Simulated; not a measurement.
Species: Tm4+. Configuration: [Xe] 4f11.

Calculated with a radial shooting solver on a logarithmic mesh with Libxc functionals: Dirac Kohn-Sham, PBE, spin-unpolarised, spherical densities, finite nucleus; open shells fill j = l - 1/2 first; Fermi nuclear charge, rms radius 5.2256 fm.

Energy parts (hartree):
part                       energy
total                 -13577.4151
kinetic                15031.6277
electron-nucleus      -33523.3648
Hartree                 5199.2728
exchange-correlation    -284.9508

Orbitals (lengths in bohr, moments of r in powers of bohr; r(90%) holds 90 % of the orbital's charge):
orbital,occ.,eigenvalue (hartree),<r>,r(90%)
1s1/2,2,-2177.663,0.02001,0.0363
2s1/2,2,-368.9026,0.08431,0.131
2p1/2,2,-351.7499,0.07008,0.116
2p3/2,4,-315.7340,0.07747,0.126
3s1/2,2,-84.53752,0.2205,0.324
3p1/2,2,-76.98073,0.2103,0.316
3p3/2,4,-69.37737,0.2242,0.335
3d3/2,4,-56.46981,0.1973,0.308
3d5/2,6,-54.80868,0.2016,0.313
4s1/2,2,-18.30563,0.4968,0.714
4p1/2,2,-15.26220,0.5049,0.735
4p3/2,4,-13.53533,0.5364,0.780
4d3/2,4,-8.52053,0.5615,0.843
4d5/2,6,-8.20430,0.5725,0.860
5s1/2,2,-3.71930,1.183,1.70
5p1/2,2,-2.84231,1.302,1.89
5p3/2,4,-2.59126,1.389,2.01
4f5/2,6,-2.10494,0.7071,1.19
4f7/2,5,-2.05540,0.7172,1.21

The highest occupied level is 4f7/2 at -55.930 eV. The density falls to 0.001 e/bohr^3 at r = 2.96 bohr. The electron density at the nucleus is 9.497e+05 e/bohr^3.

The calculation behind this took 0.15 s on one thread (processor not recorded).
